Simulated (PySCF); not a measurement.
A PySCF script (with the pyscf-properties extension) for the NMR shieldings of SMILES C=C[C@@H]1C[CH2][GaH][C@@H]1C, C7H13Ga, on a GFN2-xTB geometry:

```python
import basis_set_exchange as bse
import numpy as np
from pyscf import gto, dft
from pyscf.prop import nmr

atoms = """
C     1.778919   -1.706469    0.822783
C     0.788090   -0.845049    0.697775
C     0.570537    0.064030   -0.467322
C     0.851342    1.533928   -0.047533
C    -0.077094    2.026015    1.075976
Ga   -1.781112    1.014833    0.533983
C    -0.876688   -0.054272   -0.985808
C    -1.311390   -1.494657   -1.252774
H     1.892987   -2.332278    1.692000
H     2.524604   -1.821630    0.052878
H     0.038814   -0.749645    1.489056
H     1.283001   -0.195584   -1.258252
H     1.901761    1.616945    0.242934
H     0.700487    2.157309   -0.935430
H    -0.124500    3.118018    1.074576
H     0.313457    1.726599    2.054137
H    -3.287335    1.034018    1.115696
H    -0.926910    0.498334   -1.936328
H    -2.340837   -1.517520   -1.612616
H    -1.252275   -2.097899   -0.346734
H    -0.674778   -1.958084   -2.009467
"""
names = dict.fromkeys(["C", "Ga", "H"], "pcSseg-1")
basis = {el: gto.basis.parse(bse.get_basis(n, elements=[el], fmt="nwchem")) for el, n in names.items()}
mol = gto.M(atom=atoms, basis=basis, charge=0, verbose=0)
mf = dft.RKS(mol, xc="PBE0")
mf.grids.level = 2
mf.grids.alignment = dft.numint.BLKSIZE   # the property module wants whole blocks of grid points
mf.conv_tol = 1e-9
mf.kernel()

calc = nmr.RKS(mf)   # GIAO
C = mf.mo_coeff
Co = C[:, mf.mo_occ > 0]
resp = mf.gen_response(singlet=True, hermi=2)
def vind(x):   # induced exchange potential for any number of trial vectors
    d = np.einsum("pi,xij,qj->xpq", C, 2 * x.reshape(-1, C.shape[1], Co.shape[1]), Co, optimize=True)
    return np.einsum("xpq,pi,qj->xij", resp(d - d.transpose(0, 2, 1)), C, Co, optimize=True).ravel()
mo1, _ = nmr.rhf.solve_mo1(calc, with_cphf=vind)
sigma = calc.kernel(mo1)
for i, s in enumerate(sigma):   # ppm
    print("%2d %-2s %9.2f" % (i, mol.atom_pure_symbol(i), np.trace(s) / 3))
```

Q: Give the expected output.

A: 
```
 0 C      67.04
 1 C      31.50
 2 C     131.31
 3 C     145.36
 4 C     169.73
 5 Ga   1049.66
 6 C     145.59
 7 C     168.95
 8 H      26.44
 9 H      26.21
10 H      26.43
11 H      29.02
12 H      29.16
13 H      29.91
14 H      30.63
15 H      30.77
16 H      23.90
17 H      30.45
18 H      29.89
19 H      30.56
20 H      30.41
```

These numbers come from an equivalent density-fitted implementation of the same equations, which agrees with the script to about 0.01 ppm for H and up to a few tenths of a ppm for heavy atoms, so last digits may differ.

Relativistic effects, spin–orbit coupling among them, are left out; they matter for Ga and for the light atoms bonded to it.

Size and cost of the density-fitted run: 225 basis functions, 93 s wall time on 1 thread of an Arm Neoverse N1, shared host; peak memory 0.97 GiB.
